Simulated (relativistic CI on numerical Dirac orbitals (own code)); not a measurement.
Level scheme of Og

Method of calculation: Dirac-Coulomb-Breit CI, separate exchange-only KLI orbitals for each configuration, model QED, valence Slater integrals scaled by 0.85, P86 correlation energy added to each configuration (own radial code, finite nucleus).

Configuration list (outside the closed core [Rn] 5f14 6d10 7s2): 7p⁶, 7p⁵7d, 7p⁵8s, 7p⁵9s, 7p⁵9p, 7p⁵8d, 7p⁵8p, 7p⁵6f, 7p⁵9d, 7p⁵7f, 7p⁵5g, 7p⁵8f, 7p⁵9f. Double excitations out of closed p, d and f shells are left out; levels of such configurations are missing from the list, as are those of other unlisted configurations, and high levels can miss mixing partners.

```csv
No.,Configuration,Term,J,E (cm⁻¹),%,Next component (%),jj configuration (%)
1,7p⁶,¹S,0,0.0,100,,closed (100)
2,7p⁵8s,³P°,2,33089.3,99,,7p3/2^3 8s (99)
3,7p⁵8s,¹P°,1,36604.7,63,34 ³P°,7p3/2^3 8s (97)
4,7p⁵8p,³P,1,48826.0,46,46 ³S,7p3/2^3 8p1/2 (94)
5,7p⁵8p,³D,2,49335.0,50,38 ¹D,7p3/2^3 8p1/2 (99)
6,7p⁵8p,³D,3,51918.1,100,,7p3/2^3 8p3/2 (100)
7,7p⁵8p,¹P,1,52094.4,64,22 ³S,7p3/2^3 8p3/2 (94)
8,7p⁵8p,³P,2,52702.0,71,29 ¹D,7p3/2^3 8p3/2 (99)
9,7p⁵7d,³P°,0,53283.4,99,1 7p⁵8d ³P°,7p3/2^3 7d3/2 (99)
10,7p⁵8p,¹S,0,53739.0,65,34 ³P,7p3/2^3 8p3/2 (99)
11,7p⁵7d,³P°,1,53863.6,77,10 ³D°,7p3/2^3 7d3/2 (61)
12,7p⁵7d,³F°,4,53943.9,99,1 7p⁵8d ³F°,7p3/2^3 7d5/2 (99)
13,7p⁵7d,³P°,2,54450.1,46,28 ¹D°,7p3/2^3 7d5/2 (87)
14,7p⁵7d,³F°,3,55204.7,52,43 ¹F°,7p3/2^3 7d3/2 (99)
15,7p⁵7d,³D°,3,55428.4,73,23 ¹F°,7p3/2^3 7d5/2 (99)
16,7p⁵7d,¹D°,2,55848.6,37,35 ³D°,7p3/2^3 7d3/2 (85)
17,7p⁵9s,¹P°,1,56137.7,34,22 7p⁵7d ³D°,7p3/2^3 9s (51)
18,7p⁵9s,³P°,2,56206.5,89,6 7p⁵7d ³D°,7p3/2^3 9s (89)
19,7p⁵7d,¹P°,1,57627.0,30,25 7p⁵9s ¹P°,7p3/2^3 7d5/2 (41)
20,7p⁵9p,³P,1,60427.3,47,44 ³S,7p3/2^3 9p1/2 (95)
21,7p⁵9p,³D,2,60595.9,50,38 ¹D,7p3/2^3 9p1/2 (99)
22,7p⁵9p,³D,3,61399.0,100,,7p3/2^3 9p3/2 (100)
23,7p⁵9p,¹P,1,61459.3,63,23 ³S,7p3/2^3 9p3/2 (95)
24,7p⁵8d,³P°,0,61487.5,99,1 7p⁵7d ³P°,7p3/2^3 8d3/2 (99)
25,7p⁵9p,³P,2,61635.5,71,29 ¹D,7p3/2^3 9p3/2 (99)
26,7p⁵8d,³F°,4,61648.7,98,1 7p⁵9d ³F°,7p3/2^3 8d5/2 (98)
27,7p⁵8d,³P°,1,61821.7,81,16 ³D°,7p3/2^3 8d3/2 (76)
28,7p⁵8d,³P°,2,61924.7,47,34 ¹D°,7p3/2^3 8d5/2 (96)
29,7p⁵9p,¹S,0,62112.0,66,34 ³P,7p3/2^3 9p3/2 (99)
30,7p⁵8d,³D°,3,62355.2,76,19 ³F°,7p3/2^3 8d5/2 (83)
```

Energies count from the lowest computed level; ° marks odd parity. Filled j subshells are mostly left out of the jj labels.

The mean weight of the leading LS term, summed over parents, in these 30 levels is 70 %, and that of the leading jj configuration (from the same eigenvectors) 91 %, so jj coupling describes them better and the LS labels are nominal.

Correlation outside the listed configurations is missing or only estimated: errors of thousands of cm⁻¹ between configurations and terms are usual at this charge. Rates and lifetimes follow the computed energies and can be off by large factors. The fine structure of a lone outer electron comes out too small, for d and f at times inverted, and misplaced configurations move strength between like terms.

LS names give the leading component of a level, which can be under half, so a name can repeat, a term be missing and a line seem to break the LS rules.

Cost: the calculation behind this took 3.8 s on one thread of AMD EPYC 7R43 (Zen 3). The host was shared with other jobs.
